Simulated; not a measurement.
Reactions of BFGeH4S, SMILES `F[BH][GeH2][SH]`.

Program: an electronic-structure code. Geometries: PBE0-D4/def2-TZVP. ΔE: electronic, gas phase. CCSD(T)/CBS adds triple-zeta CCSD(T) − MP2 to the extrapolated MP2 energy (def2 sets, frozen cores). This one scheme is used for every species. Double bonds are as drawn, so ΔE can hold a change between cis and trans. DFT in def2-TZVPP. For Ge outer-core shells are correlated without core-valence functions, which leaves a few kJ/mol of doubt a bond. Scalar relativity is left out up to krypton. Each species was taken in one conformer, which may not be the lowest. Close contacts that the SMILES don't draw, and that count in the energies: N···B 1.97 Å in `B/C=N\BF`.

```json
{"reaction": "`F[BH][GeH2][SH]` + `N[SiH2]S` → `N[SiH2][GeH2][SH]` + `FBS`", "PBE0-D4 (kcal/mol)": "-12.0", "CCSD(T)/CBS(def2) (kcal/mol)": "-10.5"}
{"reaction": "`F[BH][GeH2][SH]` + `COCS` → `[CH3][GeH2][SH]` + `FBOCS`", "PBE0-D4 (kcal/mol)": "-54.5", "CCSD(T)/CBS(def2) (kcal/mol)": "-56.5"}
{"reaction": "`F[BH][GeH2][SH]` + `B[SiH2]O` → `B[SiH2]OBF` + `[SH][GeH3]`", "PBE0-D4 (kcal/mol)": "-39.4", "CCSD(T)/CBS(def2) (kcal/mol)": "-40.2"}
{"reaction": "`F[BH][GeH2][SH]` + dimethyl ether → `COCBF` + `[SH][GeH3]`", "PBE0-D4 (kcal/mol)": "-2.7", "CCSD(T)/CBS(def2) (kcal/mol)": "-2.5"}
{"reaction": "`F[BH][GeH2][SH]` + `B/C=N/C` → `B/C=N\\BF` + `[CH3][GeH2][SH]`", "PBE0-D4 (kcal/mol)": "-36.2", "CCSD(T)/CBS(def2) (kcal/mol)": "-35.2"}
{"reaction": "`F[BH][GeH2][SH]` + SiH₄ → `[SiH3][GeH2][SH]` + `BF`", "PBE0-D4 (kcal/mol)": "-7.6", "CCSD(T)/CBS(def2) (kcal/mol)": "-7.4"}
{"reaction": "`F[BH][GeH2][SH]` + `C=N` → `C=NBF` + `[SH][GeH3]`", "PBE0-D4 (kcal/mol)": "-26.1", "CCSD(T)/CBS(def2) (kcal/mol)": "-24.0"}
{"reaction": "`F[BH][GeH2][SH]` + `OC(F)(F)F` → `FBOC(F)(F)F` + `[SH][GeH3]`", "PBE0-D4 (kcal/mol)": "-33.1", "CCSD(T)/CBS(def2) (kcal/mol)": "-34.3"}
{"reaction": "`F[BH][GeH2][SH]` + H₂O → `[OH][GeH2][SH]` + `BF`", "PBE0-D4 (kcal/mol)": "-9.2", "CCSD(T)/CBS(def2) (kcal/mol)": "-10.6"}
{"reaction": "`F[BH][GeH2][SH]` + `CCF` → `CC(F)BF` + `[SH][GeH3]`", "PBE0-D4 (kcal/mol)": "-1.7", "CCSD(T)/CBS(def2) (kcal/mol)": "-1.8"}
```

Largest T1 diagnostic: 0.016, for `B/C=N\BF`.

Wall times of runs on species here (3 to 11 atoms): PBE0-D4/def2-TZVPP single point (25 runs), 0.2 to 6 s each on 2 to 4 threads; PBE0-D4/def2-TZVP relaxation (25 runs), 0.8 to 63 s each on 2 to 4 threads; CCSD(T)/def2-TZVPP single point (25 runs), 0.3 s to 2.8 min each on 2 to 4 threads, plus one NVIDIA H100 GPU for 2 of the runs; PBE0-D4/def2-TZVP vibrational analysis (22 runs), 0.8 s to 5.4 min each on 2 to 4 threads. They ran on various AMD EPYC, Arm Neoverse and Intel Xeon processors (where recorded). Some hosts and some GPUs were shared, and the program was a development build.
